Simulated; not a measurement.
Reactions of `C[SiH2]B(O)O`.

Calculated with an electronic-structure code (gas phase, PBE0-D4/def2-TZVP geometries, no zero-point term in ΔE). CBS: MP2 limit from def2 TZ/QZ plus the TZ coupled-cluster correction, frozen cores. This one scheme is used for every species. DFT in def2-TZVPP. B3LYP here is the variant with VWN-RPA as its local correlation; programs differ in this. def2 core potentials past Kr. For As, Ga, Se, Sn, Te outer-core shells are correlated without core-valence functions, which leaves a few kJ/mol of doubt a bond. Scalar relativity is left out up to krypton. One conformer a species, not always the lowest.

| reaction | CCSD(T)/CBS(def2) (kJ/mol) |
| --- | --- |
| `C[SiH2]B(O)O` + `CC(O)O` → `C[SiH2]C(O)O` + `CB(O)O` | -21 |
| `C[SiH2]B(O)O` + `C[SiH]1B[SiH2]1` → `C[SiH2][SiH]1B[SiH2]1` + `CB(O)O` | -45 |
| `C[SiH2]B(O)O` + `FC(F)(F)[SeH]` → `OB(O)[Se]C(F)(F)F` + `C[SiH3]` | -90 |
| `C[SiH2]B(O)O` + `B[SiH](C)S` → `B[SiH](S)[SiH2]C` + `CB(O)O` | -33 |
| `C[SiH2]B(O)O` + `NB(O)F` → `C[SiH2]OB(N)F` + `OBO` | ? |
| `C[SiH2]B(O)O` + `OCO[SiH2]F` → `C[SiH2]O[SiH2]F` + `OCB(O)O` | -208 |
| `C[SiH2]B(O)O` + `F[SiH2][SnH3]` → `OB(O)[SiH3]` + `C[SiH](F)[SnH3]` | ? |
| `C[SiH2]B(O)O` + `[AsH3]` → `C[SiH2][AsH2]` + `OBO` | ? |
| `C[SiH2]B(O)O` + `F[SiH2]C[TeH]` → `C[SiH2]C[SiH2]F` + `OB(O)[TeH]` | -103 |
| `C[SiH2]B(O)O` + `F[SiH2][GaH2]` → `OB(O)[SiH2]F` + `C[SiH2][GaH2]` | -9 |

(1) Fill in the missing values. (An estimate is asked.)

Largest T1 diagnostic: 0.015, for `C[SiH2][SiH]1B[SiH2]1`.

## Answers

(1) The program gave: `C[SiH2]B(O)O` + `NB(O)F` → `C[SiH2]OB(N)F` + `OBO`: -140.7 kJ/mol; `C[SiH2]B(O)O` + `F[SiH2][SnH3]` → `OB(O)[SiH3]` + `C[SiH](F)[SnH3]`: -8.3 kJ/mol; `C[SiH2]B(O)O` + `[AsH3]` → `C[SiH2][AsH2]` + `OBO`: -66.0 kJ/mol.

Wall times of runs on species here (4 to 14 atoms): PBE0-D4/def2-TZVPP single point (28 runs), 0.35 to 8.5 s each on 2 to 4 threads, plus one NVIDIA H100 GPU for 2 of the runs; PBE0-D4/def2-TZVP vibrational analysis (16 runs), 4.7 s to 5.8 min each on 2 to 4 threads. They ran on various AMD EPYC, Arm Neoverse and Intel Xeon processors (where recorded). Some hosts and some GPUs were shared, so the times are rough. The program was a development build.
